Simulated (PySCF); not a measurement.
This PySCF input asks for the NMR shieldings of SMILES FC(F)C1=CC=C[C@@H](Br)[SiH+]1, [C₆H₆BrF₂Si]+; the geometry comes from GFN2-xTB.

```python
import basis_set_exchange as bse
import numpy as np
from pyscf import gto, dft
from pyscf.prop import nmr

atoms = """
F     2.714232    0.500262   -1.576207
C     2.402671    0.360784   -0.273605
F     2.600672    1.578247    0.300759
C     0.936569    0.035284   -0.121827
C     0.433910   -1.208245   -0.328538
C    -0.957959   -1.559362   -0.328830
C    -1.995443   -0.735282   -0.068554
C    -1.874666    0.661968    0.337011
Br   -1.400720    0.809934    2.359606
Si   -0.168338    1.497030    0.195554
H     3.094945   -0.362894    0.179567
H     1.126173   -2.012651   -0.546078
H    -1.180734   -2.582285   -0.597954
H    -3.002026   -1.122227   -0.150198
H    -2.791560    1.234506    0.245033
H     0.054675    2.913874    0.362851
"""
names = dict.fromkeys(["F", "C", "Br", "Si", "H"], "pcSseg-1")
basis = {el: gto.basis.parse(bse.get_basis(n, elements=[el], fmt="nwchem")) for el, n in names.items()}
mol = gto.M(atom=atoms, basis=basis, charge=1, verbose=0)
mf = dft.RKS(mol, xc="PBE0")
mf.grids.level = 2
mf.grids.alignment = dft.numint.BLKSIZE   # the property module wants whole blocks of grid points
mf.conv_tol = 1e-9
mf.kernel()

calc = nmr.RKS(mf)   # GIAO
C = mf.mo_coeff
Co = C[:, mf.mo_occ > 0]
resp = mf.gen_response(singlet=True, hermi=2)
def vind(x):   # induced exchange potential for any number of trial vectors
    d = np.einsum("pi,xij,qj->xpq", C, 2 * x.reshape(-1, C.shape[1], Co.shape[1]), Co, optimize=True)
    return np.einsum("xpq,pi,qj->xij", resp(d - d.transpose(0, 2, 1)), C, Co, optimize=True).ravel()
mo1, _ = nmr.rhf.solve_mo1(calc, with_cphf=vind)
sigma = calc.kernel(mo1)
for i, s in enumerate(sigma):   # ppm
    w = np.linalg.eigvalsh((s + s.T) / 2)
    print("%2d %-2s iso %8.1f  s11 %8.1f  s22 %8.1f  s33 %8.1f" % (i, mol.atom_pure_symbol(i), w.mean(), *w))
```

Q: What are the results?

A: 
```
 0 F  iso    279.4  s11    175.8  s22    305.1  s33    357.2
 1 C  iso     67.8  s11     51.4  s22     67.6  s33     84.3
 2 F  iso    286.8  s11    197.7  s22    325.2  s33    337.6
 3 C  iso     32.0  s11    -43.1  s22     13.3  s33    125.7
 4 C  iso     25.2  s11    -93.2  s22      5.5  s33    163.3
 5 C  iso     42.2  s11    -73.1  s22     28.0  s33    171.6
 6 C  iso     32.7  s11    -71.2  s22      9.2  s33    160.0
 7 C  iso    120.4  s11     81.2  s22    105.5  s33    174.3
 8 Br iso   2458.8  s11   1066.5  s22   2099.5  s33   4210.5
 9 Si iso    311.2  s11    180.4  s22    298.3  s33    455.0
10 H  iso     24.6  s11     22.5  s22     23.3  s33     28.0
11 H  iso     23.3  s11     20.2  s22     21.9  s33     27.8
12 H  iso     23.9  s11     21.2  s22     23.9  s33     26.7
13 H  iso     23.6  s11     20.3  s22     22.6  s33     27.8
14 H  iso     25.5  s11     20.4  s22     23.5  s33     32.6
15 H  iso     24.7  s11     20.0  s22     23.5  s33     30.6
```

These numbers come from an equivalent density-fitted implementation of the same equations, which agrees with the script to about 0.01 ppm for H and up to a few tenths of a ppm for heavy atoms, so last digits may differ.

Relativistic effects, spin–orbit coupling among them, are left out; they matter for Br and for the light atoms bonded to it.

Size and cost of the density-fitted run: 231 basis functions, 60 s wall time on 1 thread of an Arm Neoverse V1, shared host; peak memory 1 GiB.
